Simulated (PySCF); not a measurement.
The vertical singlet excitations below were computed for one of the candidates. Theory: TDDFT B3LYP/def2-SVPD, vertical, gas phase, core orbitals frozen in the response in PySCF 2.14.0, density-fitted response routines. Geometries: PBE0-D3(BJ)/def2-SVP, one conformer each.

```tsv
state	λ (nm)	f
S1	273.5	0.0006
S2	255.0	0.206
S3	252.0	0.0024
S4	248.1	0.287
S5	242.0	0.0001
S6	235.1	0.0000
S7	203.8	0.130
S8	202.9	0.0003
S9	199.5	0.0095
S10	197.1	0.0008
```

Orbital energies (eV): HOMO-3 -8.04, HOMO-2 -7.80, HOMO-1 -7.17, HOMO -6.61, LUMO -1.44, LUMO+1 -0.96, LUMO+2 -0.22.

Question: Which structure fits? All have the formula C8H7N.
A. `c1(C=C=C)ncccc1`
B. `C=C=C=Cn1cccc1`
C. `Cc1cccc(C#N)c1`
D. `C#CC1=C(N=C)C=CC1`

Answer: A. Its S1 lies at 4.53 eV; the nearest of the others has S1 at 4.94 eV. S1 is HOMO-1→LUMO (99%). Löwdin shares by element: HOMO carbon 61% or more (atoms not listed hold the other 39%); LUMO carbon 46% or more, nitrogen 11% (atoms not listed hold the other 43%). At the same level the other candidates give, for their lowest levels:
- `C=C=C=Cn1cccc1`: 332 nm (f 0.003); 294 nm (f 0.710); 285 nm (f 0.000); 262 nm (f 0.000); 230 nm (f 0.000); HOMO -6.04, LUMO -1.89 eV
- `C#CC1=C(N=C)C=CC1`: 354 nm (f 0.090); 282 nm (f 0.026); 277 nm (f 0.098); 251 nm (f 0.016); 236 nm (f 0.001); HOMO -5.83, LUMO -1.82 eV
- `Cc1cccc(C#N)c1`: 251 nm (f 0.017); 227 nm (f 0.168); 198 nm (f 0.000); 196 nm (f 0.471); 190 nm (f 0.461); T1 3.71 eV; HOMO -7.42, LUMO -1.78 eV

Shape of the structure used: `[CH2:1]=[C:2]=[CH:3][c:4]1[cH:5][cH:6][cH:7][cH:8][n:9]1`: C2–C3–C4–C5 0°.
Triplets come from the Tamm–Dancoff approximation.

Run times: 4 timed runs behind this (TDDFT B3LYP/def2-SVPD; inputs of 16 atoms) took 68 s to 4 min of wall time each, on one thread of Arm Neoverse N1 (where recorded). Some hosts were shared, so the times are rough.
